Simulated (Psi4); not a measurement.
Nuclear repulsion and electron count by hand

System: Cl$_{3}$OSi, doublet, geometry from GFN2-xTB. Level: B3LYP/6-31G** in Psi4. Sums are taken with unrounded values, so a last digit can differ.

Coordinates (Å):

```
atom         x         y         z
----  --------  --------  --------
O1     0.04499  -0.01008   1.97947
Si2    0.01041  -0.00233   0.45798
Cl3    1.75813  -0.61413  -0.47955
Cl4   -0.36011   1.84201  -0.41889
Cl5   -1.42776  -1.22121  -0.41023
```

Work out the nuclear repulsion energy and the numbers of alpha and beta electrons.

In atomic units each pair adds Z_i Z_j / r_ij, with r in bohr (1 bohr = 0.529177 Å).
| pair | r (Å) | r (bohr) | Z_i Z_j | term (Eh) |
|---|---|---|---|---|
| O1-Si2 | 1.5219 | 2.8760 | 112 | 38.9432 |
| O1-Cl3 | 3.0572 | 5.7773 | 136 | 23.5405 |
| O1-Cl4 | 3.0572 | 5.7773 | 136 | 23.5405 |
| O1-Cl5 | 3.0572 | 5.7773 | 136 | 23.5405 |
| Si2-Cl3 | 2.0755 | 3.9222 | 238 | 60.6808 |
| Si2-Cl4 | 2.0755 | 3.9222 | 238 | 60.6808 |
| Si2-Cl5 | 2.0755 | 3.9222 | 238 | 60.6808 |
| Cl3-Cl4 | 3.2440 | 6.1302 | 289 | 47.1437 |
| Cl3-Cl5 | 3.2440 | 6.1302 | 289 | 47.1437 |
| Cl4-Cl5 | 3.2440 | 6.1302 | 289 | 47.1437 |
The sum is 433.0382 Eh; Psi4 gives 433.0382 Eh. The atomic numbers add up to 73, so at charge +0 there are 73 electrons; multiplicity 2 means 1 unpaired, so 37 alpha and 36 beta.
